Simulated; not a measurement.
Final energies of CdCl2 in kcal/mol relative to the state "singlet", each level at its own relaxed geometry (unnamed code in def2-TZVP with def2 ECPs; open shells unrestricted; singlets unrestricted at r2SCAN, unrestricted at B3LYP (VWN5), unrestricted at PBE0). Multiplicity 5 is not shown (unconverged, doubtful, dissociated or too high). An optimiser finds the nearest stationary point, so a lower structure may exist.

The multiplicity alone is fixed; the levels may sit in different spatial states of the open shells.

The structure taken as zero, at PBE0/def2-TZVP with def2 ECPs:

```xyz
3

Cd    -0.0001    -0.0002    -0.0002
Cl     1.6166     0.4003    -1.5349
Cl    -1.6165    -0.4002     1.5350
```
Charge 0, spin multiplicity 1.

```json
[
 {"state": "triplet", "ends at PBE0 as": "bonds of the start, bent, 63°, with the ligands Cl···Cl only 2.66 Å apart (C2v)", "r2SCAN": "66.8", "B3LYP (VWN5)": "66.7", "PBE0": "?"},
 {"state": "singlet", "ends at PBE0 as": "bonds of the start, linear (D∞h)", "r2SCAN": "0.0", "B3LYP (VWN5)": "0.0", "PBE0": "0.0"}
]
```

Estimate the withheld PBE0 energies.


- triplet, PBE0: 70.0

Spin–orbit coupling is left out, which matters for heavy atoms.
